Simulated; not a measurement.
Np LXIII, 31 electrons, occupied as [Ar] 3d10 4s2 4p1.

Calculated with a radial shooting solver on a logarithmic mesh with Libxc functionals: scalar-relativistic Kohn-Sham, BLYP, spin-polarised, spherical densities, finite nucleus; open shells are filled with parallel spins first (spin-orbit coupling, left out, can overturn this in heavy ions); Fermi nuclear charge, rms radius 5.7436 fm.

Energy parts (hartree):
total: -25453.3729
kinetic: 30566.3213
electron-nucleus: -59715.5042
Hartree: 4027.9261
exchange-correlation: -332.1162

Orbitals (lengths in bohr, moments of r in powers of bohr; r(max) is where P^2 peaks):
orbital  occ.  eigenvalue (hartree)    r(max)
1s up       1             -4515.744  0.007972
1s down     1             -4515.686  0.007972
2s up       1             -960.4118   0.04747
2s down     1             -960.3800   0.04747
2p up       3             -819.5983   0.04064
2p down     3             -819.5509   0.04065
3s up       1             -340.0814    0.1333
3s down     1             -340.0265    0.1333
3p up       3             -300.5878    0.1358
3p down     3             -300.5252    0.1358
3d up       5             -268.3558    0.1105
3d down     5             -268.2993    0.1105
4s up       1             -168.0123    0.2798
4s down     1             -167.6911    0.2796
4p up       1             -153.0968    0.2928
4p down     0             -152.7668    0.2926

The highest occupied level is 4p up at -4166.0 eV. Spin moment in Bohr magnetons: 1. The density falls to 0.001 e/bohr^3 at r = 0.72 bohr. The electron density at the nucleus is 7.484e+06 e/bohr^3 (large components only). The spin density at the nucleus is -122.64 e/bohr^3 (1s -58.50, 2s 17.49, 3s 0.10, 4s -81.73).

Cost: the calculation behind this took 0.18 s of wall time on one thread (processor not recorded).
